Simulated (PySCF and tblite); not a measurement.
C7H13N3, numbered as in [CH3:1][CH2:2][C:3]([CH3:4])([CH3:5])[n:6]1[cH:7][n:8][n:9][cH:10]1. Level: PBE0-D3(BJ)/pcSseg-1 (IEF-PCM, chloroform)//GFN2-xTB, thermal terms from GFN2-xTB, symmetry numbers and mirror pairs counted. Conformers within 3 kcal/mol (GFN2-xTB free energy) were kept, 7 at most. GIAO shieldings: PBE0/pcSseg-1 (IEF-PCM, chloroform). Shifts are against TMS (¹H), TMS (¹³C), NH3 (¹⁵N) at the same level. Codes: tblite and PySCF.

Torsions listed: C1–C2–C3–N6, C2–C3–N6–C7. Of a mirror pair one member is shown.

| conformer | shape | point group | mirror pair | ΔE(DFT) | Δ(G−E) at 250 K | δ H1 (ppm) |
| --- | --- | --- | --- | --- | --- | --- |
| 1 | -57°, -58° | C1 | yes | 0.00 | 0.00 | 0.68 |
| 2 | 180°, -75° | C1 | yes | 1.06 | -0.15 | 1.14 |
| 3 | 180°, 180° | Cs | no | 1.49 | -0.11 | 1.25 |

Energies in kcal/mol; the thermal term leaves out symmetry numbers and mirror images.

**Question.** Work out the weights at 250 K and the ¹H shift of H1 under fast exchange.

**Answer.** RT = 0.497 kcal/mol. Each conformer gets RT ln(σ/g), with σ the rotational symmetry number and g = 2 for a mirror pair: 1: σ = 1, g = 2, G = 0.00 + 0.00 − 0.34 = -0.34, 0.00 above the lowest, exp(−ΔG/RT) = 1.000; 2: σ = 1, g = 2, G = 1.06 − 0.15 − 0.34 = 0.56, 0.91 above the lowest, exp(−ΔG/RT) = 0.161; 3: σ = 1, g = 1, G = 1.49 − 0.11 + 0.00 = 1.37, 1.72 above the lowest, exp(−ΔG/RT) = 0.032. The sum is 1.192, so the weights are 83.9, 13.5, 2.6 %. The averaged shift is 0.76 ppm. At 298.15 K it is 0.79 ppm. At 298.15 K the leading conformer alone gives 0.68 ppm and bare DFT energies give 0.78 ppm.


¹⁵N shifts are against a computed isolated NH3 molecule, about 20 ppm from the liquid.

Cost: the run behind this (23 atoms in its input) took 2.4 min on one thread of Intel Xeon Platinum 8581C. The host was shared with other jobs, which can slow a run.
